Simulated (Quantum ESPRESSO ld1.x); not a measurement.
All-electron atom: At3+ in [Hg] 6p2 (the NIST ground configuration). All-electron calculation, Dirac Kohn-Sham, LDA (Slater exchange, VWN5 correlation), spin-unpolarised, spherical densities, point nucleus; open shells fill j = l - 1/2 first. Program: ld1.x of Quantum ESPRESSO 7.5.

Normalised radial functions P(r) = r R(r) (large component), r in bohr:

```
   r/bohr * 6s1/2, o 6p1/2 (the largest magnitude, 0.832, reaches the edge; | marks zero, & curves that meet)
 0.001076                             o *
 0.001446                             o *
  0.00196                             o *
 0.002636                             |o *
 0.003572                             |o *
 0.004802                             |o *
 0.006457                             |o *
  0.00875                             | o*
  0.01176                             | *o
  0.01594                             |* o
  0.02144                            *|   o
  0.02905                         *   |   o
  0.03906                        *    |   o
  0.05252                         *   |o
  0.07117                           o *
  0.09569                       o     |    *
   0.1297                        o    |      *
   0.1744                             o *
   0.2363                     *       |      o
   0.3177                    *        |       o
   0.4271                            o| *
   0.5789                 o           |             *
   0.7783                  o          |         *
    1.055                    *        |   o
    1.418   *                         |                   o
    1.922  *                          |                         o
    2.584             *               |                   o
    3.474                       *     |         o
    4.708                            *| o
     6.33                             &
```

6s1/2: eigenvalue -46.846 eV, 5 radial nodes at r = 0.0176, 0.0715, 0.184, 0.411, 0.929 bohr, <r> = 1.85 bohr, 90 % of the charge inside 2.64 bohr. 6p1/2: eigenvalue -35.139 eV, 4 radial nodes at r = 0.0596, 0.176, 0.416, 0.992 bohr, <r> = 2.11 bohr, 90 % of the charge inside 3.03 bohr.

Cost: the run behind this took 1.6 s on one thread (processor not recorded).
